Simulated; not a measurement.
trans-[FeCl2(acac)2]- (C10H14Cl2FeO4⁻), 31 atoms. Hardware: 8 threads of Arm Neoverse V2 on a shared host.

Correlated methods freeze 29 core orbitals; core or outer-core shells of Fe are correlated, in sets that lack core-valence functions. Single mean-field runs in def2-TZVP are fitted with def2-universal-jkfit.

**Question.** How many basis functions does each of these runs have, and roughly what does it cost? PBE0-D4/def2-TZVP, charge 0 quintet at the geometry of the charge -1 sextet, energy; PBE0-D4/def2-SVP, charge -1 sextet, energy, from earlier orbitals; PBE-D4/def2-TZVP, charge 0 quintet at the geometry of the charge -1 sextet, energy, from earlier orbitals; MP2/def2-SVP, charge -1 sextet, energy, from earlier orbitals; r2SCAN-D4/def2-TZVP, charge 0 quintet at the geometry of the charge -1 sextet, energy, from earlier orbitals; PBE-D4/def2-TZVP, charge -1 sextet, energy and forces, from earlier orbitals; LDA (SPW92)/def2-TZVP, charge -1 sextet, energy, from earlier orbitals; PBE-D4/def2-TZVP, charge -1 doublet, energy, from earlier orbitals; r2SCAN-D4/def2-TZVP, charge -1 quartet, energy, from earlier orbitals; PBE0-D4/def2-TZVP, charge -1 sextet, energy, from earlier orbitals; LDA (SPW92)/def2-TZVP, charge -1 quartet, energy, from earlier orbitals; PBE-D4/def2-SVP, charge -1 doublet, relaxation, 9 steps.

**Answer.** Other jobs shared the machine, so times can vary by a factor of up to 3. A dash marks memory too small to be measured apart from the calling script's.

```
                                                                                                         run  functions  fitting or Cholesky vectors  wall time  peak host memory (GiB)
                                      LDA (SPW92)/def2-TZVP, charge -1 sextet, energy, from earlier orbitals        637                         1830       11 s                     3.2
                                     LDA (SPW92)/def2-TZVP, charge -1 quartet, energy, from earlier orbitals        637                         1830       18 s                     3.4
                                           PBE0-D4/def2-SVP, charge -1 sextet, energy, from earlier orbitals        333                         3380       19 s                     2.5
                                PBE-D4/def2-TZVP, charge -1 sextet, energy and forces, from earlier orbitals        637                         1830       24 s                     3.3
                                          PBE-D4/def2-TZVP, charge -1 doublet, energy, from earlier orbitals        637                         1830       33 s                     3.5
                                               MP2/def2-SVP, charge -1 sextet, energy, from earlier orbitals        333                         3380       39 s                     2.2
   PBE-D4/def2-TZVP, charge 0 quintet at the geometry of the charge -1 sextet, energy, from earlier orbitals        637                         1830       44 s                     3.4
                                          PBE0-D4/def2-TZVP, charge -1 sextet, energy, from earlier orbitals        637                         1830       72 s                     4.7
                                       r2SCAN-D4/def2-TZVP, charge -1 quartet, energy, from earlier orbitals        637                         1830       83 s                     3.8
r2SCAN-D4/def2-TZVP, charge 0 quintet at the geometry of the charge -1 sextet, energy, from earlier orbitals        637                         1830       87 s                     3.7
                                                     PBE-D4/def2-SVP, charge -1 doublet, relaxation, 9 steps        333                         3734       95 s                       –
                         PBE0-D4/def2-TZVP, charge 0 quintet at the geometry of the charge -1 sextet, energy        637                         1830    2.1 min                     4.7
```
